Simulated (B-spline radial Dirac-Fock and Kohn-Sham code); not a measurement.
## Compton profile of Np²⁶⁺

System: Np²⁶⁺ in the configuration [Kr] 4d10 4f14 5s2 5p5.

The computed values come from an atomic code on a B-spline grid: the impulse approximation on configuration-average Dirac-Fock orbitals. pz is in atomic units of momentum; subshell profiles are per electron, for a selection of subshells; open shells are spread over both j values by their weights.

```csv
pz,J total,J 2p3/2,J 4s1/2,J 4d5/2,J 5p3/2
1.7,3.394,0.0150,0.0921,0.0586,0.126
2.4,3.099,0.0150,0.0758,0.0584,0.0944
3.5,2.655,0.0150,0.0496,0.0570,0.0414
4.9,2.262,0.0150,0.0253,0.0511,0.0160
7,1.738,0.0149,0.0127,0.0342,0.0133
10,1.076,0.0147,0.0115,0.0120,0.00340
14,0.6154,0.0140,0.00534,0.00292,0.00163
20,0.3111,0.0120,0.00127,0.00234,0.000716
29,0.1358,0.00800,0.000964,0.00108,0.000119
41,0.05688,0.00381,0.000217,0.000221,9.81e-05
59,0.02107,0.00109,3.78e-05,2.19e-05,3.44e-05
84,0.007894,0.000207,3.24e-05,1.53e-06,6.34e-06
```

Question: What is the peak value J(0), and which subshell contributes most to it?

Answer: J(0) = 3.737. The 5p3/2 subshell gives the largest part, 13 %.

Mean momentum ⟨p⟩ by subshell (a.u.): 1s1/2 114, 2s1/2 40.4, 2p1/2 52.3, 2p3/2 41.9, 3s1/2 20.0, 3p1/2 23.8, 3p3/2 20.7, 3d3/2 24.8, 3d5/2 23.9, 4s1/2 10.8, 4p1/2 12.1, 4p3/2 10.8, 4d3/2 12.2, 4d5/2 11.8, 4f5/2 13.0, 4f7/2 12.9, 5s1/2 5.97, 5p1/2 6.51, 5p3/2 6.02.
